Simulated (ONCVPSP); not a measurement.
Logarithmic derivatives: lanthanum (La), ONCV

- Element: La (Z = 57)
- Generator: ONCVPSP 4.0.1
- Type: optimised norm-conserving Vanderbilt (ONCV)
- Functional: LDA (Perdew-Zunger)
- Relativity: fully relativistic
- Frozen core: [Kr] 4d10
- Valence charge: 11
- Reference configuration: 5s2 5p6 5d1 6s2
- Partial waves: 5s+6s: rc 2.95 bohr, ncon 4, nbas 7, qcut 5 1/bohr, 2 projectors; 5p: rc 2.25 bohr, ncon 4, nbas 9, qcut 7.1 1/bohr, 3 projectors, debl 1.6 Ha; 5d: rc 2.55 bohr, ncon 4, nbas 7, qcut 4.3 1/bohr, 2 projectors, debl 3.4 Ha; f scattering state at 0.11 Ha: rc 2.75 bohr, ncon 4, nbas 8, qcut 4.1 1/bohr, 3 projectors, debl 3.9 Ha
- Local potential: polynomial inside 1.55 bohr (lpopt 2, dvloc0 0 Ha)
- Core correction: Teter function, fcfact 2, rcfact 1.4

Open shells are filled in proportion to 2j + 1.

In the f channel the program set the typed energies aside and used -0.164, 3.736, 7.636 Ha (j = l + 1/2; the other j can differ).

The phase is arctan(r·R′/R) of the radial function R(r), unwrapped; energies in Ha, scanned from -3 to 5 Ha. A pole is an energy at which the radial function vanishes at the test radius. The pseudo phase is shifted by a multiple of π to meet the all-electron one at the reference energy, and phase errors are pseudo minus all-electron; the curves can meet again beyond the range given. Levels narrower than the energy grid can be missing from the lists of poles.

```
channel  radius (bohr)  reference energy (Ha)  poles, all-electron      poles, pseudo  unbroken range about the reference energy with phases within 0.05 rad  phase error 1 Ha above the reference energy (rad)
      s           3.00                  -0.14          -1.38, 1.47  -1.38, 1.43, 3.03                                                              below 2.1                                             -0.002
   p3/2           2.29                  -0.80                -0.14              -0.14                                                        the whole range                                             -0.000
   p1/2           2.29                  -0.89          -0.32, 4.95        -0.32, 4.94                                                        the whole range                                             -0.000
   d5/2           2.58                  -0.12           0.72, 4.79         0.71, 4.74                                                        the whole range                                             -0.001
   d3/2           2.58                  -0.12           0.68, 4.73         0.68, 4.69                                                        the whole range                                             -0.001
   f7/2           2.79                  -0.16          -0.12, 1.92        -0.08, 4.88                                                           -0.2 to -0.1                                             +2.263
   f5/2           2.79                  -0.16          -0.13, 1.91        -0.10, 4.87                                                           -0.2 to -0.1                                             +2.274
```

Phases in the s channel:

```
E (Ha)  all-electron   pseudo
 -2.98         1.390    1.390
 -2.54         1.364    1.364
 -2.10         1.318    1.318
 -1.66         1.137    1.137
 -1.22        -1.748   -1.748
 -0.78        -1.937   -1.937
 -0.34        -2.336   -2.336
  0.10        -3.834   -3.834
  0.54        -4.452   -4.453
  0.98        -4.619   -4.621
  1.42        -4.705   -4.711
  1.86        -4.774   -4.793
  2.30        -4.859   -4.983
  2.74        -5.046   -7.628
  3.18        -6.254   -7.915
  3.62        -7.512   -8.194
  4.06        -7.697  -10.317
  4.50        -7.768  -10.798
  4.94        -7.810  -10.896
```

The ONCVPSP run behind this took 12 s (wall time) on one thread (processor not recorded).
